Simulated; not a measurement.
Input for the program:
Input:
```yaml
crystal:
  periodic: [false, false, false]
  atoms:
    - {symbol: O, position_ang: [-0.05269361, 0.02867767, 0.60094153]}
    - {symbol: C, position_ang: [0.01844810, -0.02708043, -0.70365064]}
    - {symbol: H, position_ang: [0.00456585, 0.93476904, -1.20512104]}
    - {symbol: H, position_ang: [0.13488519, -0.99504616, -1.15539963]}
basis:
  gaussian:
    orbitals: 6-31G__.json
hamiltonian:
  xc: pbe0
relax: {}
```
The basis file holds 6-31G** in the JSON format of the Basis Set Exchange.

**Question.** What number of basis functions does PBE0/6-31G** give?

**Answer.** 40

**Question.** Estimate the Mulliken (on the basis functions themselves) charges in atom order that PBE0/6-31G** returns for this input.

**Answer.** O1 -0.34, C2 0.14, H3 0.10, H4 0.10

**Question.** Estimate the total energy at the end of the optimisation that PBE0/6-31G** returns for this input.

**Answer.** -114.3707 Eh
